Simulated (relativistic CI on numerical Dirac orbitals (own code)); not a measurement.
**Line list: Electric-dipole lines, Fm3+**

These numbers are calculated, not measured: Dirac-Coulomb-Breit CI, orbitals from a KLI potential per configuration, model QED, valence Slater integrals scaled by 0.85, P86 correlation energy added to each configuration (own radial code, finite nucleus).

Configurations in the expansion (outside the closed core [Xe] 4f14 5d10 6s2): 5f¹¹6p⁶, 5f¹⁰6p⁶6d, 5f¹⁰6p⁶7s, 5f¹⁰6p⁶7p, 5f¹¹6p⁵6d, 5f¹⁰6p⁶5g, 5f¹³6p⁴, 5f¹²6p⁵, 5f⁹6p⁶6d7s, 5f⁹6p⁶7s². Levels of other configurations are missing.

| λ vac (Å) | Lower | Upper | A (s⁻¹) | gf | Branching (%) |
| --- | --- | --- | --- | --- | --- |
| 1093.2 | 5f¹¹6p⁶ ²H°11/2 [3] | 5f¹⁰6p⁶6d ⁴I13/2 [237] | 3.38e+06 | 8.49e-03 | 2.4 |
| 1147.2 | 5f¹¹6p⁶ ²H°11/2 [3] | 5f¹⁰6p⁶6d ⁶G13/2 [187] | 5.88e+06 | 1.62e-02 | 18.6 |
| 1156.1 | 5f¹¹6p⁶ ²H°11/2 [3] | 5f¹⁰6p⁶6d ⁴G11/2 [176] | 3.91e+06 | 9.40e-03 | 68.2 |
| 1159.4 | 5f¹¹6p⁶ ²G°7/2 [11] | 5f¹⁰6p⁶6d ²G9/2 [393] | 1.39e+07 | 2.80e-02 | 4.8 |
| 1198.4 | 5f¹¹6p⁶ ²G°9/2 [2] | 5f¹⁰6p⁶6d ⁴G9/2 [133] | 4.13e+06 | 8.89e-03 | 12.7 |
| 1209.0 | 5f¹¹6p⁶ ⁴I°15/2 [1] | 5f¹⁰6p⁶6d ⁶L15/2 [73] | 2.14e+06 | 7.50e-03 | 87.2 |
| 1209.2 | 5f¹¹6p⁶ ²G°7/2 [11] | 5f¹⁰6p⁶6d ⁴H7/2 [340] | 1.35e+07 | 2.37e-02 | 11.0 |
| 1215.8 | 5f¹¹6p⁶ ²H°11/2 [3] | 5f¹⁰6p⁶6d ⁴H13/2 [139] | 4.64e+06 | 1.44e-02 | 12.6 |
| 1222.7 | 5f¹¹6p⁶ ²D°5/2 [7] | 5f¹⁰6p⁶6d ⁴D5/2 [251] | 1.95e+07 | 2.63e-02 | 44.6 |
| 1240.9 | 5f¹¹6p⁶ ²H°11/2 [3] | 5f¹⁰6p⁶6d ⁴H13/2 [126] | 6.20e+06 | 2.00e-02 | 44.2 |
| 1243.8 | 5f¹¹6p⁶ ⁴I°11/2 [8] | 5f¹⁰6p⁶6d ⁴H13/2 [247] | 9.37e+06 | 3.04e-02 | 2.7 |
| 1244.5 | 5f¹¹6p⁶ ²G°9/2 [2] | 5f¹⁰6p⁶7s ²G9/2 [115] | 2.72e+06 | 6.32e-03 | 47.0 |
| 1312.2 | 5f¹¹6p⁶ ²G°9/2 [2] | 5f¹⁰6p⁶6d ⁴G11/2 [86] | 2.19e+06 | 6.77e-03 | 34.9 |
| 1327.7 | 5f¹¹6p⁶ ⁴G°9/2 [13] | 5f¹⁰6p⁶6d ⁴H11/2 [256] | 8.89e+06 | 2.82e-02 | 16.8 |
| 1422.5 | 5f¹¹6p⁶ ²H°11/2 [3] | 5f¹⁰6p⁶6d ⁴G11/2 [67] | 3.79e+06 | 1.38e-02 | 9.0 |
| 1508.6 | 5f¹¹6p⁶ ²G°9/2 [2] | 5f¹⁰6p⁶6d ⁴G11/2 [53] | 1.76e+06 | 7.20e-03 | 45.3 |
| 1535.5 | 5f¹¹6p⁶ ²L°17/2 [23] | 5f¹⁰6p⁶6d ⁴K17/2 [262] | 3.78e+06 | 2.40e-02 | 26.4 |
| 1639.8 | 5f¹¹6p⁶ ⁴I°9/2 [6] | 5f¹⁰6p⁶6d ⁴G11/2 [67] | 1.97e+06 | 9.54e-03 | 4.7 |

Terms are leading LS components. Brackets give the number of a level in order of energy, since labels repeat. The list gives strong lines, with weight on those to low levels, without lines whose two gauges differ by over a factor of 2.5, among the lowest 400 of 9609 levels, so that lines to higher ones, which can be the strongest, are missing, and without lines across small gaps between configurations, and without 202 lines that miss the measured interval by over 3.5 %, start from a term whose rates miss tabulated ones by over 60 %, have gauges far apart or, lacking measured levels, span too small a gap for the errors found; lines with a level outside our table were not tested and can miss by more. Levels whose partners in the same complex of configurations lie outside the list can be far off, and so can their lines. Rates are taken at the computed energies, electric ones in the length gauge.

For a near-neutral ion this model can misplace configurations by up to about 10,000 cm⁻¹ (more where the count of f electrons changes) and terms by 10 to 25 % of their spread. Rates follow the energies as ν³ (E1, M1) or ν⁵ (E2), so they and the lifetimes can be off by large factors. The fine structure of a lone outer electron comes out too small, for d and f at times inverted, and misplaced configurations move strength between like terms.

LS names give the leading component of a level, which can be under half, so a name can repeat, a term be missing and a line seem to break the LS rules.

Timing: the calculation behind this needed 29 s (wall time) on one thread (processor not recorded).
